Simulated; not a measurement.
Reactions of C3H6SSe, SMILES `C[Se]CC=S`.

Gas-phase electronic energies from the program, PBE0-D4/def2-TZVP geometries. CCSD(T)/CBS adds triple-zeta CCSD(T) − MP2 to the extrapolated MP2 energy (def2 sets, frozen cores). This one scheme is used for every species, atoms too. Open shells (•) are unrestricted, without spin–orbit coupling. Spin–orbit coupling would lower the free atoms: a little for C, S; clearly for Se. For Se outer-core shells are correlated without core-valence functions, so the limit isn't a true one: a few kJ/mol of doubt a bond, and 10 to 20 or more in all where bonds break to atoms. Scalar relativity is left out up to krypton. One conformer a species, not always the lowest.

(1) Order these by ΔE at CCSD(T)/CBS, lowest first. (An estimate is asked.)
A. `C[Se]CC=S` → 3 C• + 6 H• + S• + Se•
B. `C[Se]CC=S` + BH₃ → `B[Se]C` + `CC=S`
C. `C[Se]CC=S` + `[SiH3]S` → `[SiH3]SCC=S` + `C[SeH]`
D. `C[Se]CC=S` + PH₃ → `C[Se]P` + `CC=S`
E. `C[Se]CC=S` + CH₃OH → `COC=S` + dimethyl selenide
F. `C[Se]CC=S` + NH₃ → `C[Se]CN` + `C=S`
G. `C[Se]CC=S` + `CCS` → `CCSC=S` + dimethyl selenide
H. `C[Se]CC=S` + H₂ → dimethyl selenide + `C=S`

Largest T1 diagnostic: 0.017, for `COC=S`.

Results:

(1) B (-32.0 kcal/mol), D (-11.2 kcal/mol), H (-5.0 kcal/mol), G (-2.0 kcal/mol), E (+1.3 kcal/mol), C (+5.4 kcal/mol), F (+16.2 kcal/mol), A (+963.6 kcal/mol).

Wall-clock times of runs on species here (2 to 11 atoms): PBE0-D4/def2-TZVP relaxation (18 runs), 0.15 to 55 s each; PBE0-D4/def2-TZVP vibrational analysis (15 runs), 0.15 s to 4 min each. They ran on 2 to 4 threads of various AMD EPYC, Arm Neoverse and Intel Xeon processors (where recorded). Some hosts were shared with other jobs. The program was a development build.
